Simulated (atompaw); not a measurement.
PBEsol PAW (atompaw) dataset for cerium, scalar-relativistic all-electron reference.

atompaw 4.2.0.5 was run on this input:

```
Ce 58
GGA-PBESOL scalarrelativistic loggrid 2001 logderivrange -2 5 176
6 6 5 4 0 0
6 1 0
5 2 1
4 3 1
0 0 0
c
c
c
c
c
v
c
c
c
c
v
c
c
v
v
3
3.00 2.70 2.00 2.50
y
1.95
n
y
0.8
n
y
1
n
y
0.2
n
custom rrkj gramschmidtortho sinc
4 0 troulliermartins
3.00
3.00
3.00
3.00
3.00
2.55
1.60
1.60
PWSCFOUT
UPFDX 0.0125d0 UPFXMIN -7.d0 UPFZMESH 58.d0
END
```

Command:

```bash
atompaw < Ce.input > Ce.log
```

Resulting log (summary file):

```
[... start of the log left out ...]
         rc =    3.0085632617919149
        irc =         1513
   rc_shape =    2.7017508043038609
    rc_vloc =    2.0099302698378203
    rc_core =    2.5091659647512641
   Vloc: Norm-conserving Troullier-Martins with l= 4;e=   0.0000E+00
   Projector type: RRKJ pseudization + Gram-Schmidt ortho.
   Sinc^2 compensation charge shape zeroed at   2.7018E+00

 Number of basis functions     8
 No.   n  nodes  l      Energy         Cp coeff         Occ
  1    6    5    0   -0.2771136E+00  0.1000000E+01  0.2000000E+01
  2  999    6    0    0.1950000E+01  0.9027478E+00  0.0000000E+00
  3    6    4    1   -0.9807399E-01  0.1000000E+01  0.0000000E+00
  4  999    5    1    0.8000000E+00  0.9187010E+00  0.0000000E+00
  5    5    2    2   -0.2258711E+00  0.1000000E+01  0.1000000E+01
  6  999    3    2    0.1000000E+01 -0.1215431E+00  0.0000000E+00
  7    4    0    3   -0.3985850E+00  0.1000000E+01  0.1000000E+01
  8  999    1    3    0.2000000E+00  0.8002933E-02  0.0000000E+00

 Eigenvalues of overlap operator (in the basis of projectors):
    1       -9.31780786E-01
    2       -3.30509179E-02
    3        1.50352509E-01
    4        4.66161149E-01
    5        4.14038353E+00
    6        1.72196514E+01
    7        2.51688810E+01
    8        8.03825344E+01

The overlap operator has at least one negative eigenvalue!
It might be not positive definite...
Program is stopping.
This probably means that your projectors are too similar
or that your PAW basis is incomplete.
Advice: try to change your input parameters (f.i. : reference energies).
```

The run stopped because the overlap operator built from these waves and projectors is not positive definite.

The run took about 13 s on one core of a shared server CPU.
